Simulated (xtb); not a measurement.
xtb input (GFN-FF):

```bash
xtb mol.xyz --gfnff --opt tight --chrg 0 --uhf 0
```
mol.xyz:
```
7

S      1.36780244    -1.15278601    -0.21973083
B     -0.00608263     0.01046596    -0.00319394
S     -1.24050135    -0.32904221     1.27303468
S      0.00742123     1.43148547    -1.12431767
H      1.01360279    -2.01747746     0.74584042
H     -2.03097523     0.74026923     1.08513006
H     -1.10777149     2.03036238    -0.67877974
```

Output:

```
           -------------------------------------------------
          |                Calculation Setup                |
           -------------------------------------------------

          ==================== Thresholds ====================
          CN  :   150.00000
          rep :   500.00000
          disp:  2500.00000
          HB1 :   250.00000
          HB2 :   450.00000

          Pauling EN used:
          Z : 1  EN :  2.20
          Z : 5  EN :  2.04
          Z :16  EN :  2.58
          electric field strengths (au): 0.000

           -------------------------------------------------
          |           Force Field Initialization            |
           -------------------------------------------------

          distances ...
          ----------------------------------------
          generating topology and atomic info file ...
          pair mat ...
          computing topology distances matrix with Floyd-Warshall algo ...
          making topology EEQ charges ...
          #fragments for EEQ constrain: 1
          ----------------------------------------
          generating topology and atomic info file ...
          pair mat ...
          computing topology distances matrix with Floyd-Warshall algo ...
          making topology EEQ charges ...
          #fragments for EEQ constrain: 1
          rings ...
          # BATM   18
          # H in HB   3
          doing iterative Hueckel for 1 subsystem(s) ...

  atom   neighbors  erfCN metchar sp-hybrid imet pi  qest     coordinates
    1  S       2    2.06   0.00         3    0    1  -0.081    2.584772   -2.178450   -0.415231
    2  B       3    2.78   0.01         2    0    1   0.016   -0.011495    0.019778   -0.006036
    3  S       2    2.00   0.00         3    0    1  -0.081   -2.344208   -0.621800    2.405687
    4  S       2    2.02   0.00         3    0    1  -0.081    0.014024    2.705115   -2.124652
    5  H       1    0.98   0.00         0    0    0   0.076    1.915432   -3.812480    1.409434
    6  H       1    0.98   0.00         0    0    0   0.076   -3.837987    1.398906    2.050599
    7  H       1    0.98   0.00         0    0    0   0.076   -2.093385    3.836829   -1.282708

          #atoms :   7
          #bonds :   6
          #angl  :   6
          #tors  :   7
          #nmol  :   1
          #optfrag :   1
           -------------------------------------------------
          |                   G F N - F F                   |
          |          A general generic force-field          |
          |                  Version 1.0.3                  |
           -------------------------------------------------
          Number of HB bonds (bound hydrogen)     18
[...]

 ANCopt (total)                0 d,  0 h,  0 min,  0.002 sec
 optimizer setup                ...        0 min,  0.000 sec (  4.040%)
 model hessian                  ...        0 min,  0.000 sec (  6.026%)
 ANC generation                 ...        0 min,  0.000 sec (  4.507%)
 coordinate transformation      ...        0 min,  0.000 sec (  1.861%)
 single point calculation       ...        0 min,  0.001 sec ( 34.816%)
 optimization log               ...        0 min,  0.000 sec ( 15.757%)
 hessian update                 ...        0 min,  0.000 sec (  1.366%)
 rational function              ...        0 min,  0.000 sec ( 16.816%)

================
 final structure:
================
7
 xtb: 6.7.1
S            1.41367922282429       -1.18822691199835       -0.22959793409169
B            0.03586281420040       -0.00719128673273       -0.02384166051617
S           -1.21999222507403       -0.33809313820214        1.26333337565331
S           -0.02370348406581        1.45611646892915       -1.11802946359121
H            0.89937171898595       -1.92631191782153        0.76818660428834
H           -1.95237544818296        0.75592336102543        1.00853102141187
H           -1.14934683868785        1.96106078480018       -0.59059896315445

 Bond Distances (Angstroems)
 ---------------------------
S1-B2=1.8264         S1-H5=1.3434         B2-S1=1.8264         B2-S3=1.8285         B2-S4=1.8281         S3-B2=1.8285
S3-H6=1.3410         S4-B2=1.8281         S4-H7=1.3417         H5-S1=1.3434         H6-S3=1.3410         H7-S4=1.3417
 S  H  Rav=1.3420 sigma=0.0010  Rmin=1.3410  Rmax=1.3434     3
 S  B  Rav=1.8277 sigma=0.0009  Rmin=1.8264  Rmax=1.8285     3

 selected bond angles (degree)
 --------------------
H5-S1-B2= 89.01                S3-B2-S1=118.71                S4-B2-S1=118.34                S4-B2-S3=122.94
H6-S3-B2= 95.38                H7-S4-B2= 95.35

 selected dihedral angles (degree)
 ---------------------------------
S3-B2-S1-H5=  0.00            S4-B2-S1-H5=180.00            H6-S3-B2-S1=180.00            H6-S3-B2-S4=  0.00
H7-S4-B2-S1=180.00            H7-S4-B2-S3=  0.00
           -------------------------------------------------
          |                Final Singlepoint                |
           -------------------------------------------------
         :::::::::::::::::::::::::::::::::::::::::::::::::::::
         ::                     SUMMARY                     ::
         :::::::::::::::::::::::::::::::::::::::::::::::::::::
         :: total energy              -0.626625588314 Eh    ::
         :: gradient norm              0.000092951804 Eh/a0 ::
         ::.................................................::
         :: bond energy               -0.643836203571 Eh    ::
         :: angle energy               0.001478599623 Eh    ::
         :: torsion energy             0.000000000539 Eh    ::
         :: repulsion energy           0.028097391174 Eh    ::
         :: electrostat energy        -0.008067223736 Eh    ::
         :: dispersion energy         -0.004174126779 Eh    ::
         :: HB energy                 -0.000000795759 Eh    ::
         :: XB energy                  0.000000000000 Eh    ::
         :: bonded atm energy         -0.000123229805 Eh    ::
         :: external energy            0.000000000000 Eh    ::
         :: add. restraining           0.000000000000 Eh    ::
         :: total charge               0.000000000000 e     ::
         :::::::::::::::::::::::::::::::::::::::::::::::::::::

           -------------------------------------------------
          |                Property Printout                |
           -------------------------------------------------

molecular dipole:
                 x           y           z       tot (Debye)
 q only:       -0.313       0.100       0.178       0.951
           -------------------------------------------------
          |                Geometry Summary                 |
           -------------------------------------------------

      molecular mass/u    :      110.0292125
   center of mass at/Å    :        0.0328855      -0.0139223      -0.0160420
  moments of inertia/u·Å² :        0.1666439E+03   0.1710546E+03   0.3376985E+03
rotational constants/cm⁻¹ :        0.1011596E+00   0.9855120E-01   0.4991919E-01

 * 6 selected distances

     #   Z          #   Z                                           value/Å
     1  16 S        2   5 B                                       1.8263514
     2   5 B        3  16 S                                       1.8285207 (max)
     2   5 B        4  16 S                                       1.8281316
     1  16 S        5   1 H                                       1.3434493
     3  16 S        6   1 H                                       1.3409630 (min)
     4  16 S        7   1 H                                       1.3417246

 * 2 distinct bonds (by element types)

   Z      Z             #   av. dist./Å        max./Å        min./Å
   1 H   16 S           3     1.3420457     1.3434493     1.3409630
   5 B   16 S           3     1.8276679     1.8285207     1.8263514

optimized geometry written to: xtbopt.xyz

           -------------------------------------------------
          | TOTAL ENERGY               -0.626625588314 Eh   |
Note: The following floating-point exceptions are signalling: IEEE_UNDERFLOW_FLAG IEEE_DENORMAL
normal termination of xtb
          | GRADIENT NORM               0.000092951804 Eh/α |
           -------------------------------------------------
########################################################################
[WARNING] Runtime exception occurred
-1- gfnff_setup: Could not read topology file.
########################################################################

------------------------------------------------------------------------
------------------------------------------------------------------------
 total:
 SCF:
 ANC optimizer:
```
